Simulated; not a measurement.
Reactions of GeH8OSi2, SMILES `[SiH3][O][GeH2][SiH3]`.

Program: an electronic-structure code. Geometries: PBE0-D4/def2-TZVP. ΔE: electronic, gas phase. CBS: MP2 limit from def2 TZ/QZ plus the TZ coupled-cluster correction, frozen cores. This one scheme is used for every species. DFT in def2-TZVPP. For Ge, Mg outer-core shells are correlated without core-valence functions, which leaves a few kJ/mol of doubt a bond. Scalar relativity is left out up to krypton. One conformer a species, not always the lowest.

```
                                                                                         reaction  r2SCAN-D4 (kJ/mol)  PBE-D4 (kJ/mol)  B2PLYP (kJ/mol)  MP2/CBS(def2) (kJ/mol)
                 `[SiH3][O][GeH2][SiH3]` + `[OH][Ge][F]` → `[F][Ge][O][SiH3]` + `[SiH3][O][GeH3]`                 -76              -58              -85                     -87
             `[SiH3][O][GeH2][SiH3]` + `C[O][AlH][SH]` → `C[O][AlH][S][SiH3]` + `[SiH3][O][GeH3]`                 -45              -37              -44                     -54
                         `[SiH3][O][GeH2][SiH3]` + `O[Si]F` → `F[Si]O[SiH3]` + `[OH][GeH2][SiH3]`                   5                4                5                       7
               `[SiH3][O][GeH2][SiH3]` + `O[SiH]1BC1` → `[SiH3][SiH]1BC1` + `[OH][GeH2][O][SiH3]`                  38               36               41                      41
`[SiH3][O][GeH2][SiH3]` + `[CH3][Al]([OH])[SH]` → `[SiH3][O][GeH2][SH]` + `[CH3][Al]([OH])[SiH3]`                  69               62               71                      75
              `[SiH3][O][GeH2][SiH3]` + `C[O][Mg][OH]` → `C[O][Mg][O][SiH3]` + `[OH][GeH2][SiH3]`                 -21              -20              -20                     -20
                             `[SiH3][O][GeH2][SiH3]` + `CCCO` → `CCCO[SiH3]` + `[OH][GeH2][SiH3]`                  12               11               14                      15
            `[SiH3][O][GeH2][SiH3]` + `CO[SiH2]B(O)F` → `O[B](F)[GeH2][SiH3]` + `CO[SiH2]O[SiH3]`                -109             -100             -107                    -116
                     `[SiH3][O][GeH2][SiH3]` + `OB[SiH3]` → `[SiH3]BO[SiH3]` + `[OH][GeH2][SiH3]`                  21               20               22                      23
          `[SiH3][O][GeH2][SiH3]` + `[F][AlH][GeH3]` → `[SiH3][AlH][GeH3]` + `[F][GeH2][O][SiH3]`                 119              115              123                     132
```

(1) Give the CCSD(T)/CBS values in the same order. (Best estimate.)

Largest T1 diagnostic: 0.015, for `[OH][Ge][F]`.

Answers

(1) Computed: -81, -46, 6, 40, 71, -22, 15, -112, 22, 125 kJ/mol.

Wall times of runs on species here (4 to 15 atoms): PBE-D4/def2-TZVPP single point (27 runs), 0.65 to 12 s each on 2 to 4 threads; PBE0-D4/def2-TZVPP single point (27 runs), 0.65 to 13 s each on 2 to 4 threads; r2SCAN-D4/def2-TZVPP single point (27 runs), 1.1 to 17 s each on 2 to 4 threads; PBE0-D4/def2-TZVP relaxation (27 runs), 7 s to 12 min each on 2 to 4 threads; PBE0-D4/def2-TZVP vibrational analysis (20 runs), 16 s to 7.1 min each on 2 to 4 threads; CCSD(T)/def2-TZVPP single point (27 runs), 2.1 s to 12 min each on 2 to 4 threads, plus one NVIDIA H100 GPU for 2 of the runs. They ran on various AMD EPYC, Arm Neoverse and Intel Xeon processors (where recorded). Some hosts and some GPUs were shared, and the program was a development build.
